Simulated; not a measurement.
Reactions of CH6O2Si2, SMILES `O[SiH]1C[SiH2]O1`.

Calculated with an electronic-structure code (gas phase, PBE0-D4/def2-TZVP geometries, no zero-point term in ΔE). CCSD(T)/CBS adds triple-zeta CCSD(T) − MP2 to the extrapolated MP2 energy (def2 sets, frozen cores). This one scheme is used for every species, atoms too. DFT in def2-TZVPP. B3LYP here is the variant with VWN-RPA as its local correlation; programs differ in this. Open shells (•) are unrestricted, without spin–orbit coupling. Spin–orbit coupling would lower the free atoms: a little for C, O, Si. Each species was taken in one conformer, which may not be the lowest.

```json
{"reaction": "`O[SiH]1C[SiH2]O1` + H–F → `F[SiH]1C[SiH2]O1` + H₂O", "ωB97M-V (kJ/mol)": "-43", "B3LYP-D4 (kJ/mol)": "-42", "CCSD/CBS(def2) (kJ/mol)": "-43", "MP2/CBS(def2) (kJ/mol)": "-40"}
{"reaction": "`O[SiH]1C[SiH2]O1` → `[SiH3]C1O[SiH2]O1`", "ωB97M-V (kJ/mol)": "314", "B3LYP-D4 (kJ/mol)": "304", "CCSD/CBS(def2) (kJ/mol)": "319", "MP2/CBS(def2) (kJ/mol)": "334"}
{"reaction": "`O[SiH]1C[SiH2]O1` → `O=CO[SiH2][SiH3]`", "ωB97M-V (kJ/mol)": "305", "B3LYP-D4 (kJ/mol)": "277", "CCSD/CBS(def2) (kJ/mol)": "314", "MP2/CBS(def2) (kJ/mol)": "336"}
{"reaction": "`O[SiH]1C[SiH2]O1` + `OB[SiH3]` → `C1[SiH2]O[SiH2]1` + `OB(O)[SiH3]`", "ωB97M-V (kJ/mol)": "-10", "B3LYP-D4 (kJ/mol)": "-12", "CCSD/CBS(def2) (kJ/mol)": "-8", "MP2/CBS(def2) (kJ/mol)": "-8"}
{"reaction": "`O[SiH]1C[SiH2]O1` → `O=C[SiH2]O[SiH3]`", "ωB97M-V (kJ/mol)": "245", "B3LYP-D4 (kJ/mol)": "219", "CCSD/CBS(def2) (kJ/mol)": "244", "MP2/CBS(def2) (kJ/mol)": "265"}
{"reaction": "`O[SiH]1C[SiH2]O1` → `C1O[SiH2]O[SiH2]1`", "ωB97M-V (kJ/mol)": "74", "B3LYP-D4 (kJ/mol)": "63", "CCSD/CBS(def2) (kJ/mol)": "72", "MP2/CBS(def2) (kJ/mol)": "83"}
{"reaction": "`O[SiH]1C[SiH2]O1` + H₂ → `C1[SiH2]O[SiH2]1` + H₂O", "ωB97M-V (kJ/mol)": "99", "B3LYP-D4 (kJ/mol)": "98", "CCSD/CBS(def2) (kJ/mol)": "92", "MP2/CBS(def2) (kJ/mol)": "101"}
{"reaction": "`O[SiH]1C[SiH2]O1` → C• + 6 H• + 2 O• + 2 Si•", "ωB97M-V (kJ/mol)": "4247", "B3LYP-D4 (kJ/mol)": "4206", "CCSD/CBS(def2) (kJ/mol)": "4190", "MP2/CBS(def2) (kJ/mol)": "4334"}
{"reaction": "`O[SiH]1C[SiH2]O1` → `O=C([SiH3])O[SiH3]`", "ωB97M-V (kJ/mol)": "316", "B3LYP-D4 (kJ/mol)": "291", "CCSD/CBS(def2) (kJ/mol)": "329", "MP2/CBS(def2) (kJ/mol)": "346"}
```

(1) Give the CCSD(T)/CBS values in the same order. (Estimate.)

Largest T1 diagnostic: 0.016, for `O=C([SiH3])O[SiH3]`.

## Answers

(1) The calculation gave: -42, 318, 310, -9, 245, 74, 95, 4249, 324 kJ/mol.

Wall-clock times of runs on species here (2 to 11 atoms): PBE0-D4/def2-TZVPP single point (13 runs), 0.05 to 4.7 s each; B3LYP-D4/def2-TZVPP single point (13 runs), 0.1 to 7.5 s each; B97M-V/def2-TZVPP single point (8 runs), 0.15 to 15 s each; PBE0-D4/def2-TZVP relaxation (13 runs), 0.15 to 47 s each; PBE0-D4/def2-TZVP vibrational analysis (8 runs), 0.15 s to 2.7 min each; CCSD(T)/def2-TZVPP single point (13 runs), 0.1 s to 3.1 min each. They ran on 2 to 4 threads of various Arm Neoverse and Intel Xeon processors (where recorded). Some hosts were shared with other jobs. The program was a development build.
